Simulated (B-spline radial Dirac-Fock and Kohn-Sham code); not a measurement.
# Internal conversion coefficients of Og at 2000 keV

Z = 118 (oganesson), transition energy 2000 keV. These are calculated numbers from an atomic code on a B-spline grid; the model is a Dirac-Hartree-Slater potential of the neutral atom with a Latter tail (no hole, which puts coefficients of high multipoles low close above an edge), finite nucleus with surface currents. Subshells that would emit electrons below 1 keV are left out, and so is internal pair formation.

```tsv
subshell	electron energy (keV)	E3	E4	E5	M2	M5
K	1777.68	0.0219	0.0348	0.0499	0.0848	0.171
L1	1953.44	0.00598	0.0111	0.0187	0.0216	0.0638
L2	1954.26	0.00444	0.0103	0.0204	0.00629	0.0297
L3	1969.16	8.15e-05	0.000186	0.000509	7.21e-05	0.00390
M1	1987.31	0.00155	0.00298	0.00515	0.00549	0.0175
M2	1987.79	0.00128	0.00302	0.00609	0.00179	0.00886
M3	1991.43	2.62e-05	6.09e-05	0.000172	2.33e-05	0.00137
M4	1992.26	4.84e-07	2.45e-06	1.21e-05	4.32e-07	4.24e-05
M5	1992.84	1.91e-07	3.94e-07	9.17e-07	9.11e-08	4.44e-06
total		0.0365	0.0651	0.106	0.123	0.308
```

Q: For a pure E3 transition, what fraction of decays emits a photon?

A: 1/(1 + α) = 0.965 with the total α = 0.0365; the total includes the outer subshells that are not listed, and pair formation is not counted.
